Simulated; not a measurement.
Reaction (substitution at a C–C bond): `CC(C)[O][Zn][Cl]` + `O[SiH](O)N[SiH2]F` → `CN([SiH2]F)[SiH](O)O` + `CC[O][Zn][Cl]`

Isolated molecules relaxed with PBE0-D4/def2-TZVP; ΔE leaves out vibrations. CCSD(T)/CBS adds triple-zeta CCSD(T) − MP2 to the extrapolated MP2 energy (def2 sets, frozen cores). Functionals use def2-TZVPP. B3LYP here is the variant with VWN-RPA as its local correlation; programs differ in this. Scalar relativity is left out up to krypton. Each species was taken in one conformer, which may not be the lowest.

| level | ΔE (kcal/mol) |
| --- | --- |
| B3LYP-D4 | 14.6 |
| r2SCAN | 16.4 |
| CCSD(T)/def2-TZVPP | 15.7 |
| MP2/def2-QZVPP | 16.3 |

What does CCSD(T)/CBS give? (An estimate is asked.)

The program gave: +16.2 kcal/mol. The listed levels differ from it by -1.6, 0.2, -0.5, 0.1 kcal/mol.

Largest T1 diagnostic among the species: 0.015.

In def2-TZVPP, CCSD(T) changes the Hartree–Fock value by +1.3 kcal/mol (the triples alone add +0.2 kcal/mol) and MP2 by +1.7 kcal/mol.

Wall-clock times of runs on species here: PBE0-D4/def2-TZVP vibrational analysis (2 runs), 3.3 to 5.4 min each. They ran on 2 to 4 threads of AMD EPYC 7R13 or Arm Neoverse V1, plus one NVIDIA H100 GPU for one of the runs. Shared hosts and GPUs; development build.
